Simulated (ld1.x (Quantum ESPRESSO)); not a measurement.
## Logarithmic derivatives: dysprosium (Dy), RRKJ

```
Element                 : dysprosium (Dy)
Generator               : ld1.x (Quantum ESPRESSO) 7.5
Type                    : norm-conserving RRKJ (Kleinman–Bylander form)
Functional              : PBE
Relativity              : fully relativistic
Frozen core             : [Kr] 4d10
Valence charge          : 20
Reference configuration : 4f10 5s2 5p6 5d0 6s2 6p0
Partial waves           : 5s (bound): rc 1.85 bohr; 5p (bound): rc 1.95 bohr; 5d (bound, empty): rc 3.60 bohr; 4f (bound): rc 1.45 bohr
Local potential         : all-electron potential smoothed inside 3.40 bohr (lloc = -1)
Core correction         : none
```

Open shells are filled in proportion to 2j + 1 (rel_dist='average').

Occupied shells without a wave of their own: 6s. They enter only through the test configuration that unscreens the potential.

The phase is arctan(r·u′/u) with u = r·R(r), unwrapped; energies in Ry, scanned from -6 to 5 Ry. A pole is an energy at which the radial function vanishes at the test radius. The pseudo phase is shifted by a multiple of π to meet the all-electron one at the reference energy, and phase errors are pseudo minus all-electron; the curves can meet again beyond the range given. Levels narrower than the energy grid can be missing from the lists of poles.

```
channel  radius (bohr)  reference energy (Ry)  poles, all-electron      poles, pseudo  unbroken range about the reference energy with phases within 0.05 rad  phase error 1 Ry above the reference energy (rad)
      s           3.92                  -3.59    -3.59, 0.55, 4.45  -3.59, 0.82, 4.37                                                             below -0.7                                             +0.001
   p1/2           3.92                  -2.11          -2.10, 1.19        -2.10, 1.49                                                             below -0.4                                             +0.004
   p3/2           3.92                  -1.76          -1.75, 1.38        -1.75, 1.65                                                             below -0.2                                             +0.007
   d3/2           3.92                  -0.09           0.17, 2.79         0.18, 3.36                                                              below 0.7                                             +0.106
   d5/2           3.92                  -0.08           0.21, 2.84         0.22, 3.40                                                              below 0.8                                             +0.091
   f5/2           3.92                  -0.26          -0.26, 1.99        -0.26, 2.42                                                              below 0.5                                             +0.184
   f7/2           3.92                  -0.20          -0.19, 2.00        -0.19, 2.42                                                              below 0.5                                             +0.255
```

A Bessel basis up to 400 Ry misses an occupied level by 0.03 Ry, so cutoffs and ghosts were not judged. The potential misses its own reference levels by up to 0.6 eV.

Phases in the f5/2 channel:

| E (Ry) | all-electron | pseudo |
| --- | --- | --- |
| -6.00 | 1.470 | 1.470 |
| -5.74 | 1.468 | 1.468 |
| -5.48 | 1.466 | 1.466 |
| -5.22 | 1.463 | 1.463 |
| -4.96 | 1.461 | 1.461 |
| -4.70 | 1.458 | 1.458 |
| -4.44 | 1.455 | 1.455 |
| -4.18 | 1.452 | 1.452 |
| -3.92 | 1.448 | 1.448 |
| -3.66 | 1.444 | 1.444 |
| -3.40 | 1.440 | 1.440 |
| -3.14 | 1.435 | 1.435 |
| -2.88 | 1.430 | 1.430 |
| -2.62 | 1.424 | 1.424 |
| -2.36 | 1.418 | 1.418 |
| -2.10 | 1.410 | 1.410 |
| -1.84 | 1.401 | 1.401 |
| -1.58 | 1.391 | 1.391 |
| -1.32 | 1.378 | 1.379 |
| -1.06 | 1.363 | 1.363 |
| -0.80 | 1.342 | 1.343 |
| -0.54 | 1.313 | 1.315 |
| -0.28 | 1.086 | 1.093 |
| -0.02 | -1.895 | -1.887 |
| 0.24 | -1.987 | -1.968 |
| 0.50 | -2.165 | -2.112 |
| 0.76 | -2.662 | -2.450 |
| 1.02 | -3.790 | -3.341 |
| 1.28 | -4.357 | -4.141 |
| 1.54 | -4.557 | -4.435 |
| 1.80 | -4.660 | -4.567 |
| 2.06 | -4.730 | -4.643 |
| 2.32 | -4.791 | -4.696 |
| 2.58 | -4.861 | -4.739 |
| 2.84 | -4.967 | -4.779 |
| 3.10 | -5.214 | -4.821 |
| 3.36 | -6.254 | -4.875 |
| 3.62 | -7.354 | -4.955 |
| 3.88 | -7.609 | -5.112 |
| 4.14 | -7.710 | -5.583 |
| 4.40 | -7.766 | -6.876 |
| 4.66 | -7.804 | -7.443 |
| 4.92 | -7.833 | -7.617 |

Time and hardware: the calculation behind this took 6.8 s of wall time on one thread (processor not recorded).
